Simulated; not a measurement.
Species: Nb4+. Configuration: [Kr] 4d1 (the NIST ground configuration).

Method: Dirac Kohn-Sham, OLYP, spin-unpolarised, spherical densities, finite nucleus; open shells are shared between the two j in proportion to 2j + 1; Fermi nuclear charge, rms radius 4.324 fm; computed with a radial shooting solver on a logarithmic mesh with Libxc functionals.

Energy parts (hartree):
| part | energy |
|---|---|
| total | -3818.60801 |
| kinetic | 3952.95704 |
| electron-nucleus | -9158.06145 |
| Hartree | 1505.66934 |
| exchange-correlation | -119.17295 |

Orbitals (lengths in bohr, moments of r in powers of bohr; <r^-3> diverges for s and p1/2):
orbital  occ.  eigenvalue (hartree)      <r^4>   <1/r>  <r^-3>
1s1/2       2             -692.5256  7.993e-06   42.39       -
2s1/2       2             -98.45825   0.001490   9.626       -
2p1/2       2             -90.51449  0.0009945   9.600       -
2p3/2       4             -86.99584   0.001107   9.164    2210
3s1/2       2             -17.88836    0.07832   3.279       -
3p1/2       2             -14.89650    0.08197   3.177       -
3p3/2       4             -14.32471    0.08973   3.072   363.7
3d3/2       4              -9.04831    0.09687   2.879   52.51
3d5/2       6              -8.94140    0.09977   2.852   50.17
4s1/2       2              -3.81108      3.135   1.200       -
4p1/2       2              -2.96056      4.555   1.091       -
4p3/2       4              -2.87680      4.939   1.064   53.56
4d3/2     0.4              -1.60674      15.08  0.8174   4.988
4d5/2     0.6              -1.59680      15.44  0.8117   4.767
5s1/2       0              -1.30867      86.06  0.4898       -
5p1/2       0              -1.08877      130.8  0.4387       -
5p3/2       0              -1.07322      137.5  0.4323   10.03

The highest occupied level is 4d5/2 at -43.451 eV. Summed over all electrons, <r^2> = 20.82 bohr^2, which gives a Langevin (diamagnetic) susceptibility term of -16.5 x 10^-6 cm^3/mol. The density falls to 0.001 e/bohr^3 at r = 3.01 bohr. The electron density at the nucleus is 8.246e+04 e/bohr^3.

Timing: the run behind this took 0.13 s of wall time on one thread (processor not recorded).
